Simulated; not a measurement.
```yaml
crystal:
  periodic: [true, true, true]
  atoms:
    - {symbol: C, position_ang: [1.597968, 0.031223, -1.061915]}
    - {symbol: C, position_ang: [0.513191, -0.090219, -0.252213]}
    - {symbol: F, position_ang: [1.516978, -1.314165, 0.500914]}
    - {symbol: C, position_ang: [-0.650309, 0.471148, -0.027555]}
    - {symbol: F, position_ang: [-0.773545, 1.278906, -0.478765]}
    - {symbol: C, position_ang: [-1.306214, -0.376260, 1.278330]}
    - {symbol: F, position_ang: [-2.787055, 0.098615, 1.546606]}
    - {symbol: F, position_ang: [-1.264129, -1.116893, 2.248349]}
    - {symbol: H, position_ang: [1.324852, 1.191133, -1.943780]}
    - {symbol: H, position_ang: [2.508538, -0.511312, -1.665703]}
basis:
  gaussian: {orbitals: cc-pVTZ, final_grid: {core_spheres: 5, valence_spheres: 4, degree: 11}}
magnetization: {spin_polarized: true, initial_magnetization: 2}
hamiltonian: {xc: {name: r2SCAN50}}
```

```sh
$ dft run in.yaml --threads 8 --pin off --events-out ev --progress --plain --max-ram 18278MiB
```

Output, abridged:

```
Error: YAML parse error: error: line 2 column 3: crystal: missing field `lattice` (a structure is typed as `lattice` and `atoms`, a molecule's as `atoms` in Å alone, or read from a run's directory, `checkpoint`)
 --> <input>:2:3
1 | crystal:
2 |   periodic: [true, true, true]
3 |   atoms:
4 |     - {symbol: C, position_ang: [1.597968, 0.031223, -1.061915]}
```

In this input the molecule is marked periodic without a cell. The input was rejected before any iteration.
